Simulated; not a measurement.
The numbers below are computed, except where a source is named.
All-electron atom: Pm+ in [Kr] 4d10 4f6 5s1 5p6 6s1 (not the ground configuration).

Code: a radial shooting solver on a logarithmic mesh with Libxc functionals. Model: scalar-relativistic Kohn-Sham, r2SCAN, spin-polarised, spherical densities, finite nucleus; open shells are filled with parallel spins first (spin-orbit coupling, left out, can overturn this in heavy ions); meta-GGA in the generalised Kohn-Sham scheme; Fermi nuclear charge, rms radius 4.962 fm.

Energy parts (hartree):
part                       energy
total                 -10019.6769
kinetic                10686.2194
electron-nucleus      -24354.6419
Hartree                 3878.2050
exchange-correlation    -229.4593

Orbitals (lengths in bohr, moments of r in powers of bohr; <r^-3> diverges for s and p1/2):
orbital  occ.  eigenvalue (hartree)      <r^4>  <r^-3>   <1/r>      <r^2>
1s up       1             -1657.139  1.419e-06       -   67.41  0.0007320
1s down     1             -1657.135  1.419e-06       -   67.41  0.0007320
2s up       1             -270.2686  0.0002297       -   15.61    0.01155
2s down     1             -270.2680  0.0002296       -   15.61    0.01155
2p up       3             -241.2536  0.0001699    9580   14.67   0.009264
2p down     3             -241.2519  0.0001699    9580   14.67   0.009264
3s up       1             -59.30008   0.009050       -   5.710    0.07734
3s down     1             -59.22305   0.009016       -   5.715    0.07721
3p up       3             -50.13858   0.009486    1972   5.382    0.07750
3p down     3             -50.06099   0.009442    1976   5.387    0.07734
3d up       5             -37.58127   0.007742   267.4   5.099    0.06573
3d down     5             -37.51969   0.007689   268.0   5.104    0.06553
4s up       1             -12.08427     0.2315       -   2.376     0.3987
4s down     1             -11.87364     0.2302       -   2.376     0.3979
4p up       3              -9.07068     0.3052   424.5   2.187     0.4511
4p down     3              -8.85607     0.3028   425.0   2.189     0.4496
4d up       5              -4.80118     0.5095   47.58   1.911     0.5571
4d down     5              -4.57733     0.5066   47.75   1.915     0.5547
5s up       1              -1.85931      8.009       -  0.9178      2.326
5s down     0              -1.67461      9.342       -  0.8825      2.496
5p up       3              -1.12792      15.83   58.16  0.7787      3.187
5p down     3              -0.98970      18.53   50.51  0.7404      3.453
6s up       1              -0.32724      429.6       -  0.3183      17.16
4f up       6              -0.30290      9.014   5.247   1.278      1.608
5d up       0              -0.28884      154.8   2.756  0.4727      9.113
6p up       0              -0.20295      891.6   6.187  0.2636      24.80

The highest occupied level is 4f up at -8.242 eV. The configuration is held as typed, so some empty levels lie below it. The density falls to 0.001 e/bohr^3 at r = 4.60 bohr.

The calculation behind this needed 0.34 s on one thread (processor not recorded).
